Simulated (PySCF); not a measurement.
Molecule: `C=CC(C=C)=CC`, C$_{7}$H$_{10}$.

Cartesian coordinates in Å; atom numbers follow the order of the lines, from 1:
```xyz
17

C    -0.012   -0.621    2.369
C    -0.009   -0.938    1.080
C     0.202    0.012   -0.010
C     0.912    1.253    0.322
C     0.702    2.432   -0.246
C    -0.187   -0.227   -1.273
C    -0.940   -1.405   -1.789
H     0.124    0.391    2.712
H    -0.165   -1.366    3.131
H    -0.170   -1.968    0.792
H     1.656    1.162    1.103
H    -0.051    2.578   -1.002
H     1.272    3.303    0.032
H     0.061    0.507   -2.030
H    -1.801   -1.062   -2.363
H    -0.308   -1.983   -2.465
H    -1.294   -2.056   -0.996
```

Frames of a GFN2-xTB Langevin trajectory at 300 K; GIAO PBE0/pcSseg-1 shieldings in PySCF 2.14, gas phase, non-relativistic; equivalent atoms averaged within each frame.

Referencing at the same level of theory: TMS for $^{13}$C (σref 186.93), $^{1}$H (σref 31.72). The references are static minima.

How do the shifts (ppm) fluctuate along the trajectory?

Results:


```csv
time (fs),C4,C3,C2,C6,C1,C5,C7,H11,H10,H14
250,148.3,147.4,146.9,129.1,127.7,120.4,15.0,6.51,6.49,6.36
425,140.6,148.8,142.9,127.8,125.4,113.5,12.5,7.31,6.35,6.42
625,150.6,146.7,145.9,147.2,128.4,118.3,19.8,6.88,7.92,6.61
800,150.1,152.5,134.2,146.6,122.3,116.5,21.9,6.72,7.13,7.11
1000,142.6,150.7,138.4,139.0,123.7,115.2,11.7,6.58,5.92,6.07
mean of frames,146.5,149.2,141.7,137.9,125.5,116.8,16.2,6.80,6.76,6.51
standard deviation,4.6,2.4,5.3,9.3,2.6,2.7,4.5,0.32,0.78,0.38
```

5 frames give an uncertainty of the mean of about the standard deviation over 2.2 at best, since frames this close in time may not be independent; classical motion lacks zero-point vibration, and the reference would need the same averaging.

Cost: 5 timed runs behind this (PBE0/pcSseg-1 NMR shielding; inputs of 17 atoms) needed 15 to 16 s of wall time each (median 16 s), on one thread of Arm Neoverse V2. The hosts were shared with other jobs, which can slow a run.
